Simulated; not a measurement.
Reactions of `C[CH2][Al]([SH])[SH]`.

Computed with an electronic-structure code on PBE0-D4/def2-TZVP structures; ΔE is electronic, products minus reactants. CBS: MP2 limit from def2 TZ/QZ plus the TZ coupled-cluster correction, frozen cores. This one scheme is used for every species, atoms too. For atomizations the MP2-based limit and the directly extrapolated one differ by several kJ/mol either way, and by 10 to 25 for some Ge, Se and Sn compounds, so smaller differences from it don't rank the levels. No spin–orbit coupling; open shells (•) take unrestricted orbitals. Spin–orbit coupling would lower the free atoms: a little for Al, C, S. One conformer a species, not always the lowest.

```csv
reaction,CCSD(T)/CBS(def2) (kJ/mol)
`C[CH2][Al]([SH])[SH]` → Al• + 2 C• + 7 H• + 2 S•,4216
`C[CH2][Al]([SH])[SH]` + H₂S → `[SH][Al]([SH])[SH]` + `CC`,-119
`C[CH2][Al]([SH])[SH]` + `CCC(=O)O` → `CCOC(=O)CC` + `[SH][AlH][SH]`,63
`C[CH2][Al]([SH])[SH]` + H₂ → `C[CH2][AlH][SH]` + H₂S,100
`C[CH2][Al]([SH])[SH]` + NH₃ → `[NH2][Al]([SH])[SH]` + `CC`,?
`C[CH2][Al]([SH])[SH]` → `[CH2]` (triplet) + `[CH3][Al]([SH])[SH]`,?
`C[CH2][Al]([SH])[SH]` + CH₃OH → `C[O][Al]([SH])[SH]` + `CC`,-139
`C[CH2][Al]([SH])[SH]` + H₂O → `C[CH2][Al]([OH])[SH]` + H₂S,-17
```

Q: Fill in the missing values. (An estimate is asked.)

A: Computed: `C[CH2][Al]([SH])[SH]` + NH₃ → `[NH2][Al]([SH])[SH]` + `CC`: -94.3 kJ/mol; `C[CH2][Al]([SH])[SH]` → `[CH2]` (triplet) + `[CH3][Al]([SH])[SH]`: +419.9 kJ/mol.

Largest T1 diagnostic: 0.018, for Al•.

Wall times of runs on species here (2 to 17 atoms): PBE0-D4/def2-TZVP relaxation (17 runs), 0.15 to 70 s each on 2 to 4 threads, plus one NVIDIA H100 GPU for 4 of the runs; PBE0-D4/def2-TZVP vibrational analysis (14 runs), 0.15 s to 6.4 min each on 2 to 4 threads, plus one NVIDIA H100 GPU for one of the runs. They ran on various AMD EPYC, Arm Neoverse and Intel Xeon processors (where recorded). Some hosts and some GPUs were shared, so the times are rough. The program was a development build.
